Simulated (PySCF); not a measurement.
Here is a job for PySCF.
```python
from pyscf import gto, scf, dft

mol = gto.M(
    atom='''
Si    2.42807029   -0.25946087    0.27670458
C     3.20044618   -0.43753889   -1.44827426
C     0.59816965   -0.06376036    0.07119220
C    -0.59816965    0.06376036   -0.07119220
Si   -2.42807029    0.25946087   -0.27670458
C    -3.20044618    0.43753889    1.44827426
H     2.68278092   -1.46336020    1.08006869
H     2.95340428    0.93441272    0.95370906
H     2.80310305   -1.30351047   -1.97063460
H     4.27876727   -0.55591807   -1.38518073
H     2.99944081    0.43607839   -2.06230876
H    -2.68278092    1.46336020   -1.08006869
H    -2.95340428   -0.93441272   -0.95370906
H    -2.99944081   -0.43607839    2.06230876
H    -4.27876727    0.55591807    1.38518073
H    -2.80310305    1.30351047    1.97063460
''',
    basis='pcseg-0',
    verbose=4,
    max_memory=1800,
)

mf = dft.RKS(mol)
mf.xc = 'b3lyp'
mf = mf.density_fit(auxbasis='def2-universal-jkfit')
mf.kernel()
```

Question: Predict the dipole moment from DF-B3LYP/pcseg-0 in PySCF.

Answer: 0.00 D

Question: Estimate the Mulliken (on the basis functions themselves) charges in atom order that DF-B3LYP/pcseg-0 returns for this input.

Answer: Si1 1.00, C2 -1.05, C3 -0.49, C4 -0.49, Si5 1.00, C6 -1.05, H7 -0.07, H8 -0.07, H9 0.23, H10 0.22, H11 0.23, H12 -0.07, H13 -0.07, H14 0.23, H15 0.22, H16 0.23
